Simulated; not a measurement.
Reactions of `C[CH](N)[SbH2]`.

Calculated with an electronic-structure code (gas phase, PBE0-D4/def2-TZVP geometries, no zero-point term in ΔE). CCSD(T)/CBS is the MP2 limit (def2-TZVPP, def2-QZVPP) plus CCSD(T) − MP2 in def2-TZVPP, frozen cores. This one scheme is used for every species. Elements past krypton have def2 core potentials. For Sb outer-core shells are correlated without core-valence functions, which leaves a few kJ/mol of doubt a bond. One conformer a species, not always the lowest.

```tsv
reaction	HF/CBS(def2) (kcal/mol)
`C[CH](N)[SbH2]` + `C=N` → `C=[N][SbH2]` + `CCN`	-6.3
`C[CH](N)[SbH2]` + `C[SiH2]O` → `C[SiH](O)[SbH2]` + `CCN`	-16.3
`C[CH](N)[SbH2]` + H₂S → `[SH][SbH2]` + `CCN`	-23.3
`C[CH](N)[SbH2]` + H–F → `CC(N)F` + `[SbH3]`	-10.2
`C[CH](N)[SbH2]` + H₂ → `C[CH2][SbH2]` + NH₃	-28.8
`C[CH](N)[SbH2]` + H₂O → `CC(N)O` + `[SbH3]`	-3.7
`C[CH](N)[SbH2]` + CH₃SH → `C[S][SbH2]` + `CCN`	-21.2
`C[CH](N)[SbH2]` + H₂ → `[SbH3]` + `CCN`	-21.9
`C[CH](N)[SbH2]` + SiH₄ → `N[CH]([SiH3])[SbH2]` + CH₄	-5.2
`C[CH](N)[SbH2]` + H₂S → `C[CH](S)[SbH2]` + NH₃	-4.8
```

(1) Give the CCSD(T)/CBS values in the same order. (Estimate.)

Largest T1 diagnostic: 0.015, for `C=[N][SbH2]`.

## Answers

(1) The program gave: -1.7, -14.3, -17.2, 1.6, -23.3, 5.5, -16.9, -10.8, -7.8, -7.3 kcal/mol.

Wall times of runs on species here (2 to 12 atoms): PBE0-D4/def2-TZVPP single point (22 runs), 0.05 to 6 s each; MP2/def2-QZVPP single point (11 runs), 5.5 to 29 s each. They ran on 2 to 4 threads of various AMD EPYC, Arm Neoverse and Intel Xeon processors (where recorded). Some hosts were shared with other jobs. The program was a development build.
